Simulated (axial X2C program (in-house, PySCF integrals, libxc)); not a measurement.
**Levels of ThO⁻ by electron attachment to ThO (EOM-EA-CCSD)**

Computed with an in-house all-electron X2C program for linear molecules (integrals from PySCF): two-component X2C with atomic mean-field Coulomb and Gaunt terms, Gaussian nuclei, basis Th dyall-cv3z, O dyall-av3z with contracted cores.

R = 1.988 Å (1.090 times 1.824 Å, the PBE0 minimum at charge 0 for the lowest determinant).

Levels of ThO⁻ obtained by attaching an electron to ThO:

```tsv
Ω	binding energy (eV)	above lowest (cm⁻¹)	attached spinor	one-particle weight
3/2	0.680	0	96% Th dδ	0.89
1/2	0.491	1524	64% Th pπ, 22% Th dπ	0.91
5/2	0.416	2129	98% Th dδ	0.89
3/2	0.157	4214	75% Th pπ, 19% Th dπ	0.92
1/2	-0.190	7018	56% Th pσ, 24% Th dσ, 8% Th pπ	0.95
1/2	-0.850	12341	37% Th pπ, 34% Th dπ, 18% Th fπ	0.93
3/2	-0.994	13500	42% Th dπ, 34% Th pπ, 18% Th fπ	0.93
1/2	-1.244	15513	74% Th sσ, 12% Th pσ	0.96
1/2	-1.401	16783	59% Th pσ, 22% Th dσ, 6% Th fσ	0.95
```

Question: What is the splitting of the first π pair in the table, and is it regular or inverted?

Answer: E(3/2) − E(1/2) = 4214 − 1524 = 2690 cm⁻¹ at EOM-EA-CCSD: regular, Ω = 1/2 lower. Splittings at this level can be off by ten to twenty per cent.

Negative binding energies belong to unbound states, resonances or levels that the basis set holds; within some tenths of an eV of zero the sign is not settled.

This point took 49 s on 1 thread of Arm Neoverse N1, on a shared host.

Reference electrons by ω block (each with its −ω partner): 1/2: 29, 3/2: 14, 5/2: 5, 7/2: 1. 18 electrons of ThO correlated (inner shells frozen), 84 natural virtual spinors (a truncated set); levels can be off by some tenths of an eV. Roots sought by Ω: (1/2: 5, 3/2: 4, 5/2: 2, 7/2: 1); rows need 60 % one-particle weight and stop where some Ω has no more roots. Missing are any skipped roots, higher Ω and states of a further excitation; these come out far too high here and may in truth be low or lowest. T1 of the reference 0.028 (Lee–Taylor). Number of frozen shells: Th 5 s, 4 p, 3 d, 1 f; O 1 s. Large amplitudes in the reference (orbital relaxation or multireference character) lower the reliability.
